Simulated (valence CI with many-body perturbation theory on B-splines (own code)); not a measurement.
Ac XXVI in brief

Calculated by relativistic CI+MBPT: four valence electrons over a frozen Dirac-Fock core [Kr] 4d10 4f14, radial functions for each j: 11 s, 11 p, 9 d, 7 f, 5 g, 2 h, 1 i, with the one-electron correlation potential Σ1 (screened to all orders), the two-electron term Σ2, the three-electron term Σ3, Breit, model QED; selected single and double excitations, second order for the rest (own B-spline code, finite nucleus).

No measured spectrum was set against this ion. As an estimate, levels hold to about 250 cm⁻¹ or 0.2 % of their energy and the worst to 1 %, as in measured heavy ions of charge 2 to 7. The list stops below the first excitations out of the core.

Levels are named by their leading jj configuration (3d3/2^4 stands for four electrons in 3d with j = 3/2), which in mixed levels can hold well under half, so a name can repeat and another be missing.

Rates and lifetimes use the calculated energies. Strong lines usually hold to 10 to 20 %, long lifetimes can be off by a factor of two.

Question: What is the ground level?

Answer: (5s^2 5p1/2^2) J=0, composition 70 % 5s²5p² ³P + 30 % 5s²5p² ¹S.

Question: Where does the other parity begin?

Answer: At (5s 5p1/2^2 5p3/2) J=2, 111.51 eV.

Question: Among levels below 124.78 eV, which E1 lines absorb most strongly from the ground level?

Answer: to (5s 5p1/2^2 5p3/2) J=1 at 10.38 nm, f = 0.891.

Question: How well does LS coupling describe the low levels?

Answer: Among the lowest 7 levels the leading LS term, summed over configurations, holds 64 % on average. For single configurations the figures are 64 % in LS and 98 % in jj coupling. Terms mix most in the J = 1 level at 119.47 eV, where the leading one holds 38 %.

Question: What is the ionisation energy?

Answer: 767.84 eV; NIST lists 780 ± 40 eV (theoretical).

Run time: the run behind this needed 96 s on one thread of Intel Xeon Platinum 8581C (Emerald Rapids). The host was shared with other jobs, which can slow a run.
